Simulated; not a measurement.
Values are calculated unless marked as measured or tabulated.
Kinetic energies: the exact non-interacting value of the Kohn-Sham orbitals and orbital-free approximations, in hartree. Species: Sb [Kr] 4d10 5s2 5p3; Bk4+ [Rn] 5f7. Code: a radial shooting solver on a logarithmic mesh with Libxc functionals. Model: non-relativistic Kohn-Sham, PBE, spin-polarised, spherical densities, point nucleus. Every spin shell is full or empty, so the densities are truly spherical. Functionals are evaluated on that one density, not self-consistently.

functional           Sb     Bk4+
exact           6313.03  29096.0
Thomas-Fermi     5981.1    27838
von Weizsacker   2606.3   9654.9
TF + vW          8587.4    37493
LC94             6317.7    29109
revAPBEK         6332.1    29150
LKT              7515.2    33408
PG1              7257.2    32452
Ernzerhof        6288.0    28966

Of two timed runs behind this, the shorter took 0.24 s of wall time and the longer 0.36 s, on one thread (processor not recorded).
